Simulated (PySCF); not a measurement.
C₂H₄F₂Ge, singlet, geometry from GFN2-xTB.

The PySCF input:
```python
from pyscf import gto, scf, dft, solvent

mol = gto.Mole()
mol.atom = '''
    Ge    0.28991053   -0.32902019    0.26422881
    F     0.57756647    1.23791782    0.96527667
    F     1.52858489   -0.39555320   -0.96148684
    C    -1.46151780   -0.29190802   -0.61924661
    C    -2.23018775    0.78378465   -0.61673532
    H     0.78905312   -1.30474136    1.29472973
    H    -1.75564168   -1.19170075   -1.13941832
    H    -1.93701810    1.68312427   -0.09714311
    H    -3.17865947    0.80942272   -1.13170687
'''
mol.basis = '6-31g'
mol.verbose = 4
mol.build()

mf = dft.RKS(mol)
mf.xc = 'b3lyp'
mf = mf.PCM()
mf.with_solvent.method = 'IEF-PCM'
mf.with_solvent.eps = 46.826
mf.kernel()
```

Q: What does this run give for the Mulliken (on the basis functions themselves) charges in atom order, nuclear repulsion energy, dipole moment, HOMO-LUMO gap, total energy, number of basis functions?

A: 
| Item | Result |
|---|---|
| Mulliken (on the basis functions themselves) charges in atom order | Ge1 1.04, F2 -0.47, F3 -0.47, C4 -0.36, C5 -0.25, H6 -0.03, H7 0.20, H8 0.18, H9 0.18 |
| nuclear repulsion energy | 382.2936 Eh |
| dipole moment | 4.83 D |
| HOMO-LUMO gap | 7.34 eV |
| total energy | -2355.0014 Eh |
| number of basis functions | 71 |
